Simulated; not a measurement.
Reaction (formal exchange of groups at the In–O bond): `C[O][InH][CH2]F` + BH₃ → `[BH2][InH][CH2]F` + CH₃OH

Computed with an electronic-structure code on PBE0-D4/def2-TZVP structures; ΔE is electronic, products minus reactants. CCSD(T)/CBS adds triple-zeta CCSD(T) − MP2 to the extrapolated MP2 energy (def2 sets, frozen cores). This one scheme is used for every species. Functionals use def2-TZVPP. def2 core potentials past Kr. For In outer-core shells are correlated without core-valence functions, which leaves a few kJ/mol of doubt a bond. Each species was taken in one conformer, which may not be the lowest.

Is it downhill or uphill in electronic energy at CCSD(T)/CBS, and by how much? (Estimate.)

Computed: Uphill: ΔE = +41.1 kJ/mol.

What do these levels give: r2SCAN-D4, ωB97X-V, B2PLYP, HF/def2-TZVPP, CCSD/def2-TZVPP, MP2/def2-QZVPP? (Estimate.)

The program gave: r2SCAN-D4 38.2, ωB97X-V 39.9, B2PLYP 43.7, HF/def2-TZVPP 40.5, CCSD/def2-TZVPP 35.0, MP2/def2-QZVPP 44.8 kJ/mol.

Largest T1 diagnostic among the species: 0.016.

From PBE to PBE0 (25 % exact exchange), in def2-TZVPP and without D4, ΔE moves by −3.5 kJ/mol. The D4 term adds +4.2 kJ/mol with B3LYP and +2.4 kJ/mol with PBE0; it sums over pairs of atoms, weighted by their polarisabilities, and B3LYP, whose exchange is more repulsive, gets the larger term.

B3LYP here is the variant with VWN-RPA as its local correlation; programs differ in this.

Wall times of runs on species here (4 to 11 atoms): PBE0-D4/def2-TZVPP single point (4 runs), 0.45 to 3 s each on 2 to 4 threads; CCSD(T)/def2-QZVPP single point (3 runs), 4.6 s to 2.1 min each on 2 threads, plus one NVIDIA H100 GPU for one of the runs. They ran on AMD EPYC 7R13 or Intel Xeon Platinum 8581C (where recorded). Some hosts and some GPUs were shared, so the times are rough. The program was a development build.
